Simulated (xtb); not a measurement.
xtb input (GFN-FF):

```bash
xtb mol.xyz --gfnff --opt tight --chrg 1 --uhf 0
```
mol.xyz:
```
5

Si     0.07253598    -0.53002371     0.04682337
O     -0.21538063     1.00680148    -0.08995320
H     -1.13206193    -1.35482793     0.10253438
H      1.44688769    -1.03755037     0.10864936
H      0.39271559     1.75829848    -0.14708533
```

End of the output:

```
         :::::::::::::::::::::::::::::::::::::::::::::::::::::
         ::                     SUMMARY                     ::
         :::::::::::::::::::::::::::::::::::::::::::::::::::::
         :: total energy               0.908548475529 Eh    ::
         :: gradient norm              0.000102747341 Eh/a0 ::
         ::.................................................::
         :: bond energy               -0.479303337528 Eh    ::
         :: angle energy               0.004530476654 Eh    ::
         :: torsion energy             0.000118113983 Eh    ::
         :: repulsion energy           0.028085449751 Eh    ::
         :: electrostat energy         1.356009650926 Eh    ::
         :: dispersion energy         -0.000891722387 Eh    ::
         :: HB energy                  0.000000000000 Eh    ::
         :: XB energy                  0.000000000000 Eh    ::
         :: bonded atm energy         -0.000000155870 Eh    ::
         :: external energy            0.000000000000 Eh    ::
         :: add. restraining           0.000000000000 Eh    ::
         :: total charge               1.000000000000 e     ::
         :::::::::::::::::::::::::::::::::::::::::::::::::::::

           -------------------------------------------------
          |                Property Printout                |
           -------------------------------------------------

molecular dipole:
                 x           y           z       tot (Debye)
 q only:        0.648      -0.550       0.056       2.164
           -------------------------------------------------
          |                Geometry Summary                 |
           -------------------------------------------------

      molecular mass/u    :       47.1087259
   center of mass at/Å    :       -0.0070081       0.0167610      -0.0015421
  moments of inertia/u·Å² :        0.3754219E+01   0.3407847E+02   0.3783268E+02
rotational constants/cm⁻¹ :        0.4490317E+01   0.4946711E+00   0.4455838E+00

 * 4 selected distances

     #   Z          #   Z                                           value/Å
     1  14 Si       2   8 O                                       1.6427919 (max)
     1  14 Si       3   1 H                                       1.4770380
     1  14 Si       4   1 H                                       1.4736999
     2   8 O        5   1 H                                       0.9685073 (min)

 * 3 distinct bonds (by element types)

   Z      Z             #   av. dist./Å        max./Å        min./Å
   1 H    8 O           1     0.9685073     0.9685073     0.9685073
   1 H   14 Si          2     1.4753689     1.4770380     1.4736999
   8 O   14 Si          1     1.6427919     1.6427919     1.6427919

optimized geometry written to: xtbopt.xyz

           -------------------------------------------------
          | TOTAL ENERGY                0.908548475529 Eh   |
          | GRADIENT NORM               0.000102747341 Eh/α |
           -------------------------------------------------
########################################################################
[WARNING] Runtime exception occurred
-1- gfnff_setup: Could not read topology file.
########################################################################
Note: The following floating-point exceptions are signalling: IEEE_UNDERFLOW_FLAG IEEE_DENORMAL
normal termination of xtb

------------------------------------------------------------------------
------------------------------------------------------------------------
 total:
 SCF:
 ANC optimizer:
```
